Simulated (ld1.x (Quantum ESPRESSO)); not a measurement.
Building the TM potential for germanium (Ge) (PBE, scalar-relativistic).

The input file (ld1.x (Quantum ESPRESSO) 7.5):

```
&input
   title='Ge', zed=32., rel=1, dft='PBE', iswitch=3,
   config='[Ar] 3d10 4s2 4p2 4f-2',
   nld=4, rlderiv=2.15, eminld=-4.0, emaxld=5.0, deld=0.02
 /
 &inputp
   pseudotype=2, tm=.true., lloc=2,
   nlcc=.true.,
   file_pseudopw='Ge.UPF', file_wfcaegen='ae.wfc', file_wfcncgen='nc.wfc', file_beta='beta', file_chi='chi'
 /
4
4S  1  0   2.00   0.00  1.95  1.95  0.0
4P  2  1   2.00   0.00  1.95  1.95  0.0
4F  4  3  -2.00   0.05  1.50  1.50  0.0
3D  3  2  10.00   0.00  1.20  1.20  0.0
 &test
   configts(1)='3d10 4s2 4p2'
 /
```

Command:

```bash
ld1.x < Ge.in > Ge.out
```

Output (shortened: banner, matrices, multipoles, cross overlaps and the repeated all-electron block are left out):

```
Program LD1 v.7.5
     --------------------------- All-electron run ----------------------------

     Ge
     scalar relativistic calculation

     atomic number is 32.00
     dft =PBE   lsd =0 sic =0 latt =0  beta=0.20 tr2=1.0E-14
     Exchange-correlation= PBE
                           (   1   4   3   4   0   0   0)
     mesh =1207 r(mesh) = 100.41023 a.u. xmin = -7.00 dx = 0.01250
     1 Ry =  13.60569312 eV, c = 137.03599908

     n l     nl                  e(Ry)          e(Ha)          e(eV)
     1 0     1S 1( 2.00)      -805.6314      -402.8157    -10961.1741
     2 0     2S 1( 2.00)      -100.8250       -50.4125     -1371.7939
     2 1     2P 1( 6.00)       -88.1036       -44.0518     -1198.7111
     3 0     3S 1( 2.00)       -12.3839        -6.1919      -168.4909
     3 1     3P 1( 6.00)        -8.4979        -4.2490      -115.6205
     3 2     3D 1(10.00)        -2.1543        -1.0772       -29.3109
     4 0     4S 1( 2.00)        -0.8622        -0.4311       -11.7311
     4 1     4P 1( 2.00)        -0.2863        -0.1431        -3.8953

     final scf error:  3.0E-15 reached in  36 iterations

     Etot =   -4197.669992 Ry,   -2098.834996 Ha,  -57112.209742 eV

     Ekin =    4273.695468 Ry,    2136.847734 Ha,   58146.589038 eV
     Encl =  -10116.689522 Ry,   -5058.344761 Ha, -137644.573051 eV
     Eh   =    1804.321722 Ry,     902.160861 Ha,   24549.047641 eV
     Exc  =    -158.997660 Ry,     -79.498830 Ha,   -2163.273369 eV

     normalization and overlap integrals

     s(1S/1S) =  1.000000  <r> =   0.0470  <r2> =    0.0030  r(max) =   0.0309
     s(2S/2S) =  1.000000  <r> =   0.2100  <r2> =    0.0520  r(max) =   0.1754
     s(2P/2P) =  1.000000  <r> =   0.1837  <r2> =    0.0414  r(max) =   0.1418
     s(3S/3S) =  1.000000  <r> =   0.6242  <r2> =    0.4495  r(max) =   0.5402
     s(3P/3P) =  1.000000  <r> =   0.6470  <r2> =    0.4929  r(max) =   0.5402
     s(3D/3D) =  1.000000  <r> =   0.7365  <r2> =    0.6969  r(max) =   0.5012
     s(4S/4S) =  1.000000  <r> =   2.1162  <r2> =    5.1841  r(max) =   1.7494
     s(4P/4P) =  1.000000  <r> =   2.8993  <r2> =   10.0650  r(max) =   2.2184

     ------------------------ End of All-electron run ------------------------

     --------------------- Generating NC pseudopotential ---------------------

      Generating local pot.: lloc=2, matching radius rcloc =   1.2000

      Computing core charge for nlcc:

       r > 0.29 : true rho core
       r < 0.29 : rho core = a sin(br)/r    a=  83.97  b=   8.37

      Integrated core pseudo-charge :  11.52

      Wfc   4S  rcut= 1.933  Using Troullier-Martins method

      Wfc   4P  rcut= 1.933  Using Troullier-Martins method

      Wfc   4F  rcut= 1.506  Using Troullier-Martins method

     ------------------- End of pseudopotential generation -------------------

     Computing logarithmic derivative in   2.15014
     Computing logarithmic derivative in   2.15014
     Computing the partial wave expansion
     R is outside the sphere for l=    0 j= 0.00
     R is outside the sphere for l=    1 j= 0.00
       no projector for channel:   2
     R is outside the sphere for l=    3 j= 0.00

     ---------------------- Testing the pseudopotential ----------------------

     Ge
     scalar relativistic calculation

     atomic number is 32.00   valence charge is 14.00
     dft =PBE   lsd =0 sic =0 latt =0  beta=0.20 tr2=1.0E-14
     mesh =1207 r(mesh) = 100.41023 xmin = -7.00 dx = 0.01250

     n l     nl             e AE (Ry)        e PS (Ry)    De AE-PS (Ry)
     3 2     3D   1(10.00)       -2.15431       -2.15432        0.00001
     1 0     4S   1( 2.00)       -0.86222       -0.86223        0.00000
     2 1     4P   1( 2.00)       -0.28630       -0.28630       -0.00000

     eps = 2.2E-15  iter = 25

     Etot =   -4197.669992 Ry,   -2098.834996 Ha,  -57112.209742 eV
     Etotps =  -218.004394 Ry,    -109.002197 Ha,   -2966.100878 eV

     Ekin =     226.243498 Ry,     113.121749 Ha,    3078.199607 eV
     Encl =    -543.300198 Ry,    -271.650099 Ha,   -7391.975769 eV
     Ehrt =     163.047210 Ry,      81.523605 Ha,    2218.370308 eV
     Ecxc =     -66.581479 Ry,     -33.290739 Ha,    -905.887166 eV
     (Ecc =     -34.853913 Ry,     -17.426957 Ha,    -474.211647 eV)
     Epseu=       2.586575 Ry,       1.293287 Ha,      35.192143 eV

     ---------------------- End of pseudopotential test ----------------------
```

Note: ghost states, extra bound levels that the all-electron valence spectrum of the same l lacks: s at -351.2 eV, p at -140.6 eV. A true bound ghost makes a file unfit for plane-wave use.

Generation and configuration tests took about 3.2 s on one core of a shared server CPU.
